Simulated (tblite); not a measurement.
C3H11GeN.
SMILES with atom numbers: `[CH3:1][CH2:2][Ge@H:3]([CH3:4])[NH2:5]` (hydrogens: H6, H7, H8 on C1; H9, H10 on C2; H11 on Ge3; H12, H13, H14 on C4; H15, H16 on N5)

Computed with GFN2-xTB (tblite), gas phase: L-BFGS steps from a force-field or distance-geometry start until the largest atomic force falls under 0.01 eV/Å.

Step 114: E = -458.8442 eV
```
atom  x, y, z in Å  |  force x, y, z in eV/Å
C1     -2.0763   -0.9065   -0.1149   -0.018  -0.021   0.022
C2     -1.1593    0.0530    0.6311   -0.014   0.000  -0.030
Ge3     0.4948    0.4930   -0.4192    0.010   0.026  -0.012
C4      1.8606   -0.9165   -0.2008   -0.008   0.012  -0.017
N5      1.3089    2.0743    0.0120   -0.023  -0.016   0.020
H6     -2.4130   -0.4629   -1.0500    0.027  -0.001   0.004
H7     -1.5600   -1.8353   -0.3481    0.033   0.015  -0.006
H8     -2.9534   -1.1519    0.4817   -0.024   0.024   0.028
H9     -1.7062    0.9665    0.8695   -0.007   0.026  -0.027
H10    -0.8602   -0.3849    1.5850    0.008  -0.025  -0.002
H11     0.1125    0.6799   -1.8772    0.025   0.003   0.049
H12     1.5221   -1.8525   -0.6341   -0.003  -0.019   0.008
H13     2.7904   -0.6361   -0.6853   -0.002   0.024   0.001
H14     2.0609   -1.0853    0.8547    0.009  -0.002  -0.012
H15     1.8510    2.0790    0.8651   -0.012  -0.027  -0.011
H16     0.7196    2.8952    0.0193   -0.001  -0.018  -0.016
```

Step 115: E = -458.8446 eV
```
atom  x, y, z in Å  |  force x, y, z in eV/Å
C1     -2.0614   -0.9211   -0.1082    0.005  -0.019  -0.004
C2     -1.1658    0.0675    0.6273   -0.024  -0.010  -0.018
Ge3     0.4900    0.5044   -0.4202    0.018   0.036   0.005
C4      1.8427   -0.9183   -0.2089   -0.005  -0.011  -0.010
N5      1.3178    2.0760    0.0205   -0.015  -0.016   0.020
H6     -2.3918   -0.5026   -1.0589    0.046  -0.025   0.046
H7     -1.5297   -1.8499   -0.3120    0.008   0.061  -0.005
H8     -2.9431   -1.1638    0.4819   -0.034   0.022   0.035
H9     -1.7289    0.9778    0.8447    0.017  -0.011  -0.034
H10    -0.8645   -0.3489    1.5915   -0.017  -0.008  -0.027
H11     0.1114    0.7030   -1.8767    0.021   0.004   0.041
H12     1.5027   -1.8452   -0.6611   -0.004  -0.007   0.011
H13     2.7782   -0.6364   -0.6818   -0.001   0.019   0.018
H14     2.0307   -1.1077    0.8464    0.013   0.014  -0.045
H15     1.8679    2.0720    0.8686   -0.024  -0.030  -0.019
H16     0.7362    2.9022    0.0356   -0.001  -0.019  -0.013
```

Q: Estimate the geometry and energy of step 116. (The exact step hangs on the optimiser's Hessian estimate; all steps are aligned on step 115, rigid shifts and turns removed.)

A: E = -458.8447 eV, largest force 0.075 eV/Å
```
atom  x, y, z in Å  |  force x, y, z in eV/Å
C1     -2.0567   -0.9226   -0.1048   -0.047  -0.016   0.005
C2     -1.1692    0.0711    0.6264    0.036   0.006   0.001
Ge3     0.4859    0.5048   -0.4215    0.014   0.043   0.026
C4      1.8362   -0.9171   -0.2105   -0.003  -0.001  -0.027
N5      1.3171    2.0704    0.0240    0.002  -0.021  -0.015
H6     -2.3780   -0.5094   -1.0581    0.001  -0.013  -0.030
H7     -1.5205   -1.8476   -0.2980    0.037  -0.029  -0.028
H8     -2.9425   -1.1634    0.4795   -0.042   0.018   0.041
H9     -1.7367    0.9775    0.8417    0.009   0.032  -0.022
H10    -0.8638   -0.3431    1.5888   -0.011  -0.007   0.023
H11     0.1175    0.7095   -1.8770   -0.001   0.002   0.011
H12     1.5028   -1.8433   -0.6646   -0.042  -0.059  -0.021
H13     2.7688   -0.6313   -0.6847    0.040   0.029   0.025
H14     2.0228   -1.1104    0.8427    0.035   0.020  -0.001
H15     1.8688    2.0654    0.8698   -0.010  -0.025   0.015
H16     0.7401    2.8984    0.0350   -0.018   0.020  -0.003
```

The energy changes by -0.0002 eV. The first-order estimate −F·Δx gives -0.0015 eV and the mean of the old and new forces, exact on a quadratic surface, -0.0002 eV. The step makes an angle of 74° with the force vector and moves no atom by more than 0.017 Å.

What follows is the cost of the whole relaxation. On one thread of an Arm Neoverse V1, on a shared host, this took 0.8 s of wall time.
